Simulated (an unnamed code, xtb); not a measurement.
One start relaxed at several levels (xtb for GFN2-xTB, else the unnamed code in def2-TZVP; the unnamed code runs restricted): C4H4S2 (intended: SMILES Cc1c(S)c1=S), every atom displaced at random, sigma 0.45 A.

```xyz
10

C      0.4583    -1.2525     0.4075
C     -0.2134    -0.0994     0.4897
C     -0.2323     0.6617    -0.8149
S      0.2222     1.8256    -2.2176
C     -1.1786     0.8267     0.5107
S     -3.0029     0.5183     0.2065
H      2.3498    -1.0745     0.8638
H     -0.2905    -1.3865     1.8325
H      0.4077    -2.9433     0.6723
H      1.4796     2.9241    -1.9504
```
Charge 0, spin multiplicity 1.

Bonds are judged by distance (1.2 times the sum of covalent radii, 1.32 for bridging hydrogen, 1.5 where pieces are held stiffly; atoms across a flat four-ring of two O, N, S or halogen bridges, and doubly bridged s-block atoms, are not joined).

| level | first stationary point | lowering from it (kcal/mol) | final structure | point group | C–C bonds (Å) | C–S bonds (Å) | C–H bonds (Å) | lowest mode (cm⁻¹) | rough cost (core-s, shared machine) |
|---|---|---|---|---|---|---|---|---|---|
| GFN2-xTB | minimum | 0.0 | same bonds | Cs | 1.358 to 1.462 | 1.603 to 1.701 | 1.089 to 1.090 | 58 | - |
| PBE0-D3(BJ) | minimum | 0.0 | same bonds | Cs | [?] | [?] | [?] | 81 | 1000 |

Q: Estimate the withheld PBE0-D3(BJ) entries.

A: 
- PBE0-D3(BJ), C–C bonds (Å): 1.343 to 1.465
- PBE0-D3(BJ), C–S bonds (Å): 1.620 to 1.696
- PBE0-D3(BJ), C–H bonds (Å): 1.090 to 1.093

GFN2-xTB: Another start of this set ends 10.1 kcal/mol lower at this level (bonds 3 C–C, 4 C–H, 1 C–S, 1 S–S; Cs).
PBE0-D3(BJ): Another start of this set ends 1.58 kcal/mol lower at this level (same bonds; that end against this one: another conformation or arrangement; Cs).
